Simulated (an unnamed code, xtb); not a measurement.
One start relaxed at several levels (xtb for GFN2-xTB, else the unnamed code in def2-TZVP; correlated levels with the program's default frozen cores; the unnamed code runs restricted): [GeHO]+ (intended: SMILES [OH+]=[Ge]), every atom displaced at random, sigma 0.30 A.

```xyz
3

O     -0.0455    -0.4075     0.5435
Ge    -0.3104     1.3990    -1.1169
H      0.3558    -0.9914     0.5735
```
Charge +1, spin multiplicity 1.

Bonds are judged by distance (1.2 times the sum of covalent radii, 1.32 for bridging hydrogen, 1.5 where pieces are held stiffly; atoms across a flat four-ring of two O, N, S or halogen bridges, and doubly bridged s-block atoms, are not joined).

| level | first stationary point | lowering from it (kcal/mol) | final structure | point group | Ge–O bonds (Å) | O–H bonds (Å) | lowest mode (cm⁻¹) | rough cost (core-s, shared machine) |
|---|---|---|---|---|---|---|---|---|
| GFN2-xTB | minimum | 0.0 | same bonds | C∞v | 1.629 | 0.978 | 553 | - |
| HF | minimum | 0.0 | same bonds | C∞v | 1.645 | 0.946 | 149 | 30 |
| MP2 | minimum | 0.0 | same bonds | C∞v | 1.663 | 0.970 | 209 | 70 |
| CCSD(T) | minimum | 0.0 | same bonds | C∞v | (withheld) | (withheld) | (withheld) | 400 |

Problem. Estimate the withheld CCSD(T) entries.

Solution. 
- CCSD(T), Ge–O bonds (Å): 1.665
- CCSD(T), O–H bonds (Å): 0.968
- CCSD(T), lowest mode (cm⁻¹): 176
